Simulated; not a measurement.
Results of a calculation; reference values are marked as such.
Species: Ni12+. Configuration: [Ne] 3s2 3p4 (the NIST ground configuration). Code: a radial shooting solver on a logarithmic mesh with Libxc functionals. Model: Dirac Kohn-Sham, HCTH/407, spin-unpolarised, spherical densities, point nucleus; open shells fill j = l - 1/2 first.

Unscreened Slater integrals over Kohn-Sham orbitals (cm^-1). Large and small components are both included. Empty in this configuration: 3d3/2.

| integral | value |
|---|---|
| F0(3p3/2,3p3/2) | 303810 |
| F2(3p3/2,3p3/2) | 154440 |
| F0(3p3/2,3p1/2) | 305100 |
| G2(3p3/2,3p1/2) | 154890 |
| F0(3p3/2,3s1/2) | 303360 |
| G1(3p3/2,3s1/2) | 200840 |
| F0(3p3/2,2p3/2) | 405110 |
| F2(3p3/2,2p3/2) | 93481 |
| G0(3p3/2,2p3/2) | 37425 |
| G2(3p3/2,2p3/2) | 40013 |
| F0(3p3/2,3d3/2) | 312020 |
| F2(3p3/2,3d3/2) | 153250 |
| G1(3p3/2,3d3/2) | 174690 |
| G3(3p3/2,3d3/2) | 113530 |
| F0(3p1/2,3p1/2) | 306420 |
| F0(3p1/2,3s1/2) | 304620 |
| G1(3p1/2,3s1/2) | 201060 |
| F0(3p1/2,2p3/2) | 408130 |
| G2(3p1/2,2p3/2) | 39895 |
| F0(3p1/2,3d3/2) | 313510 |
| G1(3p1/2,3d3/2) | 176970 |
| F0(3s1/2,3s1/2) | 303360 |
| F0(3s1/2,2p3/2) | 398850 |
| G1(3s1/2,2p3/2) | 37603 |
| F0(3s1/2,3d3/2) | 311840 |
| G2(3s1/2,3d3/2) | 135090 |
| F0(2p3/2,2p3/2) | 933240 |
| F2(2p3/2,2p3/2) | 441340 |
| F0(2p3/2,3d3/2) | 421690 |
| F2(2p3/2,3d3/2) | 110130 |
| G1(2p3/2,3d3/2) | 93656 |
| G3(2p3/2,3d3/2) | 53608 |
| F0(3d3/2,3d3/2) | 326210 |
| F2(3d3/2,3d3/2) | 165730 |

Time and hardware: the run behind this needed 0.07 s of wall time on one thread (processor not recorded).
